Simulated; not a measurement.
Nudged elastic band run: CH₆AsSi, charge +1

input.yaml

```yaml
crystal:
  periodic: [false, false, false]
  atoms:
    - { symbol: Si, position_ang: [-0.552776, 1.134181, -0.849526] }
    - { symbol: C, position_ang: [0.247677, -0.530335, -0.354611] }
    - { symbol: As, position_ang: [0.740186, -1.018893, 1.27775] }
    - { symbol: H, position_ang: [-1.808631, 0.707135, -1.55206] }
    - { symbol: H, position_ang: [0.417095, 1.801879, -1.774798] }
    - { symbol: H, position_ang: [-0.809372, 1.895386, 0.412205] }
    - { symbol: H, position_ang: [0.58502, -1.23039, -1.14636] }
    - { symbol: H, position_ang: [1.078658, -2.464224, 1.551868] }
    - { symbol: H, position_ang: [0.102134, -0.294749, 2.435531] }
total_charge: 1
basis:
  gaussian: { orbitals: def2-SVP }
hamiltonian:
  xc: pbe
  dispersion: d4
neb:
  order_check: false
  images: 7
  f_tol: 0.03
  max_iterations: 60
  final_atoms:
    - { symbol: Si, position_ang: [-0.40042464, 0.64619278, -0.76444981] }
    - { symbol: C, position_ang: [-0.34059439, -1.04220479, -0.03349688] }
    - { symbol: As, position_ang: [0.55892795, -0.14591148, 1.55411504] }
    - { symbol: H, position_ang: [-1.65391601, 1.44347086, -0.64569594] }
    - { symbol: H, position_ang: [0.71551992, 1.11636588, -1.62992948] }
    - { symbol: H, position_ang: [0.16596403, 1.31117356, 0.89155203] }
    - { symbol: H, position_ang: [0.32531233, -1.78265699, -0.51221656] }
    - { symbol: H, position_ang: [1.93537053, -0.06420278, 0.86236107] }
    - { symbol: H, position_ang: [-1.30616873, -1.48223704, 0.27775953] }
  initial_path:
    images:
      - { positions_ang: [[-0.552776, 1.134181, -0.849526], [0.247677, -0.530335, -0.354611], [0.740186, -1.018893, 1.27775], [-1.808631, 0.707135, -1.55206], [0.417095, 1.801879, -1.774798], [-0.809372, 1.895386, 0.412205], [0.58502, -1.23039, -1.14636], [1.078658, -2.464224, 1.551868], [0.102134, -0.294749, 2.435531]] }
      - { positions_ang: [[-0.54641064, 1.13380569, -0.80996125], [0.26437472, -0.5259491, -0.30697635], [0.80695501, -0.9853819, 1.32737413], [-1.80770659, 0.68016097, -1.45934761], [0.39727263, 1.77017578, -1.7660699], [-0.76644291, 1.90499955, 0.44228822], [0.59269122, -1.21500394, -1.10445594], [1.0386229, -2.43617855, 1.57738096], [0.02063467, -0.3266385, 2.09976673]] }
      - { positions_ang: [[-0.54004528, 1.13343038, -0.7703965], [0.28107244, -0.5215632, -0.25934171], [0.87372401, -0.9518708, 1.37699827], [-1.80678219, 0.65318693, -1.36663521], [0.37745025, 1.73847257, -1.75734179], [-0.72351382, 1.91461309, 0.47237144], [0.60036244, -1.19961788, -1.06255188], [0.9985878, -2.40813309, 1.60289393], [-0.06086466, -0.358528, 1.76400246]] }
      - { positions_ang: [[-0.53367992, 1.13305507, -0.73083175], [0.29777016, -0.5171773, -0.21170706], [0.94049302, -0.9183597, 1.4266224], [-1.80585778, 0.6262129, -1.27392282], [0.35762788, 1.70676935, -1.74861369], [-0.68058473, 1.92422664, 0.50245466], [0.60803366, -1.18423181, -1.02064782], [0.95855269, -2.38008764, 1.62840689], [-0.14236399, -0.39041749, 1.42823819]] }
      - { positions_ang: [[-0.52731456, 1.13267976, -0.691267], [0.31446788, -0.51279141, -0.16407241], [1.00726202, -0.8848486, 1.47624654], [-1.80493337, 0.59923886, -1.18121043], [0.33780551, 1.67506613, -1.73988559], [-0.63765563, 1.93384018, 0.53253788], [0.61570488, -1.16884575, -0.97874376], [0.91851759, -2.35204218, 1.65391986], [-0.22386332, -0.42230699, 1.09247392]] }
      - { positions_ang: [[-0.49559208, 1.01105802, -0.70956271], [0.15070231, -0.64514475, -0.13142853], [0.8951785, -0.70011432, 1.49571366], [-1.76717903, 0.81029686, -1.04733181], [0.43223411, 1.53539107, -1.71239656], [-0.43675072, 1.77817353, 0.62229142], [0.54310674, -1.32229856, -0.86211196], [1.17273083, -1.78008233, 1.45603016], [-0.49443967, -0.6872895, 0.88879532]] }
      - { positions_ang: [[-0.4638696, 0.88943627, -0.72785841], [-0.01306325, -0.7774981, -0.09878465], [0.78309498, -0.51538004, 1.51518079], [-1.72942469, 1.02135486, -0.91345318], [0.52666271, 1.39571601, -1.68490754], [-0.2358458, 1.62250687, 0.71204496], [0.47050861, -1.47575137, -0.74548016], [1.42694406, -1.20812248, 1.25814046], [-0.76501602, -0.95227202, 0.68511672]] }
      - { positions_ang: [[-0.43214712, 0.76781453, -0.74615411], [-0.17682882, -0.90985144, -0.06614077], [0.67101147, -0.33064576, 1.53464792], [-1.69167035, 1.23241286, -0.77957456], [0.62109132, 1.25604094, -1.65741851], [-0.03494089, 1.46684022, 0.8017985], [0.39791047, -1.62920418, -0.62884836], [1.6811573, -0.63616263, 1.06025077], [-1.03559238, -1.21725453, 0.48143813]] }
      - { positions_ang: [[-0.40042464, 0.64619278, -0.76444981], [-0.34059439, -1.04220479, -0.03349688], [0.55892795, -0.14591148, 1.55411504], [-1.65391601, 1.44347086, -0.64569594], [0.71551992, 1.11636588, -1.62992948], [0.16596403, 1.31117356, 0.89155203], [0.32531233, -1.78265699, -0.51221656], [1.93537053, -0.06420278, 0.86236107], [-1.30616873, -1.48223704, 0.27775953]] }
```

Launched with:

```bash
$ dft run input.yaml --threads 2 --pin off --max-ram 3072MiB --backend cpu --events-out ev --progress --plain --runs-dir out
```

Output, in part (warnings, iteration lines, the closing report on the highest movable image, with atoms numbered from 0; the dipole of an ion depends on the origin):

```
NEB end point (image 0): max|allowed force component| = 1.258e-2 eV/Å (the criterion of neb.relax_end_points is 1.000e-2)
NEB end point (image 8): max|allowed force component| = 3.426e-3 eV/Å (the criterion of neb.relax_end_points is 1.000e-2)
NEB iter   1: max|band force component| = 2.945e1 eV/Å  barrier→ = 8.9445 eV  barrier← = 10.4006 eV  Δτ_max = 0.1992 Å  (241 SCF iters)
NEB iter   2: max|band force component| = 7.350e0 eV/Å  barrier→ = 1.9378 eV  barrier← = 3.3938 eV  Δτ_max = 0.1955 Å  (233 SCF iters)
NEB iter   3: max|band force component| = 4.810e0 eV/Å  barrier→ = 0.8399 eV  barrier← = 2.2959 eV  Δτ_max = 0.1974 Å  (202 SCF iters)
NEB iter   4: max|band force component| = 1.978e0 eV/Å  barrier→ = 1.1034 eV  barrier← = 2.5594 eV  Δτ_max = 0.2000 Å  (208 SCF iters)
NEB iter   5: max|band force component| = 1.700e0 eV/Å  barrier→ = 0.6684 eV  barrier← = 2.1244 eV  Δτ_max = 0.2000 Å  (219 SCF iters)
NEB iter   6: max|band force component| = 9.920e-1 eV/Å  barrier→ = 0.5156 eV  barrier← = 1.9716 eV  Δτ_max = 0.1952 Å  (203 SCF iters)
NEB iter   7: max|band force component| = 9.195e-1 eV/Å  barrier→ = 0.5775 eV  barrier← = 2.0335 eV  Δτ_max = 0.1645 Å  (209 SCF iters)
NEB iter   8: max|band force component| = 7.184e-1 eV/Å  barrier→ = 0.5894 eV  barrier← = 2.0454 eV  Δτ_max = 0.1935 Å  (196 SCF iters)
NEB iter   9: max|band force component| = 7.437e-1 eV/Å  barrier→ = 0.6082 eV  barrier← = 2.0642 eV  Δτ_max = 0.0981 Å  (199 SCF iters)
NEB iter  10: max|band force component| = 7.821e-1 eV/Å  barrier→ = 0.6388 eV  barrier← = 2.0949 eV  Δτ_max = 0.0491 Å  (194 SCF iters)
NEB iter  11: max|band force component| = 2.641e-1 eV/Å  barrier→ = 0.6446 eV  barrier← = 2.1006 eV  CI = image 2  Δτ_max = 0.0988 Å  (194 SCF iters)
NEB iter  12: max|band force component| = 1.402e-1 eV/Å  barrier→ = 0.6502 eV  barrier← = 2.1062 eV  CI = image 2  Δτ_max = 0.0669 Å  (197 SCF iters)
NEB iter  13: max|band force component| = 2.931e-1 eV/Å  barrier→ = 0.6500 eV  barrier← = 2.1060 eV  CI = image 2  Δτ_max = 0.0336 Å  (205 SCF iters)
NEB iter  14: max|band force component| = 6.615e-2 eV/Å  barrier→ = 0.6461 eV  barrier← = 2.1021 eV  CI = image 2  Δτ_max = 0.0343 Å  (205 SCF iters)
NEB iter  15: max|band force component| = 3.789e-2 eV/Å  barrier→ = 0.6458 eV  barrier← = 2.1019 eV  CI = image 2  Δτ_max = 0.0066 Å  (188 SCF iters)
NEB iter  16: max|band force component| = 1.698e-2 eV/Å  barrier→ = 0.6457 eV  barrier← = 2.1017 eV  CI = image 2  Δτ_max = 0.0000 Å  (350 SCF iters)
Total energy: -69817.95293753 eV, -2565.7624461461 hartree
Atom 0 at    -0.533495     1.154930    -0.733251 Å, force     0.001932     0.001667    -0.002462 eV/Å
Atom 1 at     0.251043    -0.476012    -0.130922 Å, force    -0.006546     0.006136    -0.011423 eV/Å
Atom 2 at     1.100654    -0.757296     1.541101 Å, force    -0.000579    -0.004824     0.011143 eV/Å
Atom 3 at    -1.831759     0.811618    -1.395601 Å, force     0.001108    -0.000151     0.000878 eV/Å
Atom 4 at     0.529924     1.495155    -1.752241 Å, force    -0.003033    -0.000251     0.002529 eV/Å
Atom 5 at    -0.609170     2.126287     0.398106 Å, force    -0.000182    -0.001113    -0.000166 eV/Å
Atom 6 at     0.255771    -1.310779    -0.867133 Å, force     0.001095    -0.004294     0.004569 eV/Å
Atom 7 at     1.327249    -2.266316     1.349185 Å, force     0.000075     0.000942    -0.001678 eV/Å
Atom 8 at    -0.490225    -0.777599     1.590757 Å, force     0.006130     0.001888    -0.003390 eV/Å
Dipole moment:    -0.196180    -0.111319    -0.309330 e Å
```

The forces met the threshold. A vibrational analysis at the climbing image gives one clearly imaginary mode, 750i cm⁻¹: a first-order saddle point. The orbitals stay closed-shell, which can raise the energy where a bond breaks towards radicals; this wasn't checked here.

Final band (atoms are numbered from 1 in the order of the input):

```
image  path coordinate (Å)  energy (eV)  As3–H9 (Å)  Si1–As3 (Å)  C2–H9 (Å)
    0                 0.00         0.00        1.51         3.29       2.80
    1                 0.79         0.22        1.51         3.31       2.49
    2                 1.58         0.65        1.59         3.39       1.90
    3                 2.43        -0.15        2.04         3.45       1.18
    4                 3.28        -0.45        2.40         3.40       1.12
    5                 4.12        -0.60        2.51         3.15       1.11
    6                 4.97        -0.65        2.53         2.91       1.11
    7                 5.82        -0.87        2.54         2.67       1.11
    8                 6.66        -1.46        2.63         2.63       1.11
```

Run time: 61 s on 2 threads of AMD EPYC 9R45 96-Core Processor (Zen 5) (shared host), peak memory 0.16 GiB.
